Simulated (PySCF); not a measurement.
C5H12Si, SMILES [C@@H]1(CC[Si@@H]1C)C. Atoms are numbered in the order given.

```xyz
18

C     -1.6721    -1.6775     0.3230
C     -0.8643    -0.5660    -0.3139
C     -1.4078     0.8844    -0.1908
C     -0.0918     1.7017    -0.2559
Si     0.7710     0.1322     0.3670
C      2.4298    -0.4079    -0.3248
H     -1.8060    -1.5053     1.4035
H     -1.1809    -2.6562     0.2049
H     -2.6782    -1.7598    -0.1231
H     -0.7000    -0.7804    -1.3868
H     -2.1722     1.1579    -0.9393
H     -1.8752     1.0109     0.8015
H      0.1900     1.9179    -1.2998
H     -0.0721     2.6433     0.3102
H      0.8045     0.0755     1.8662
H      2.4257    -0.3775    -1.4251
H      3.2375     0.2498     0.0335
H      2.6697    -1.4360    -0.0103
```
Charge 0, spin multiplicity 1.

Geometry optimised at PBE0-D3(BJ)/def2-SVP. The structure was generated by enumeration; whether it is a known compound was not checked.

Level of theory: PBE0/def2-TZVP (PySCF).

ESP charges are fitted to the potential on shells at 1.4 to 2.0 van der Waals radii. Atomic charges (e):

| atom | IAO | ESP fit | Löwdin | meta-Löwdin |
|---|---|---|---|---|
| C1 | -0.42 | -0.72 | -0.32 | -0.33 |
| C2 | -0.38 | 0.14 | -0.34 | -0.30 |
| C3 | -0.26 | -0.11 | -0.26 | -0.20 |
| C4 | -0.56 | -0.48 | -0.35 | -0.46 |
| Si5 | 0.93 | 0.63 | 0.32 | 0.76 |
| C6 | -0.74 | -0.90 | -0.46 | -0.60 |
| H7 | 0.14 | 0.16 | 0.12 | 0.11 |
| H8 | 0.14 | 0.17 | 0.12 | 0.11 |
| H9 | 0.13 | 0.17 | 0.12 | 0.11 |
| H10 | 0.13 | 0.04 | 0.15 | 0.10 |
| H11 | 0.13 | 0.05 | 0.12 | 0.10 |
| H12 | 0.13 | 0.08 | 0.14 | 0.10 |
| H13 | 0.14 | 0.13 | 0.14 | 0.11 |
| H14 | 0.15 | 0.12 | 0.13 | 0.12 |
| H15 | -0.14 | -0.15 | -0.02 | -0.12 |
| H16 | 0.16 | 0.21 | 0.13 | 0.13 |
| H17 | 0.16 | 0.23 | 0.13 | 0.13 |
| H18 | 0.16 | 0.22 | 0.13 | 0.13 |

Computed Mayer and Wiberg (Löwdin basis) orders of the bonds:
| bond | Mayer | Wiberg |
|---|---|---|
| C1–C2 | 0.99 | 1.30 |
| C2–C3 | 0.97 | 1.14 |
| C3–C4 | 0.98 | 1.20 |
| C2–Si5 | 0.99 | 0.99 |
| C4–Si5 | 0.99 | 1.06 |
| Si5–C6 | 0.98 | 1.21 |
| C1–H7 | 0.97 | 0.90 |
| C1–H8 | 0.97 | 0.90 |
| C1–H9 | 0.97 | 0.90 |
| C2–H10 | 0.92 | 0.79 |
| C3–H11 | 0.94 | 0.87 |
| C3–H12 | 0.96 | 0.84 |
| C4–H13 | 0.94 | 0.86 |
| C4–H14 | 0.95 | 0.89 |
| Si5–H15 | 0.94 | 0.88 |
| C6–H16 | 0.95 | 0.90 |
| C6–H17 | 0.95 | 0.90 |
| C6–H18 | 0.95 | 0.90 |
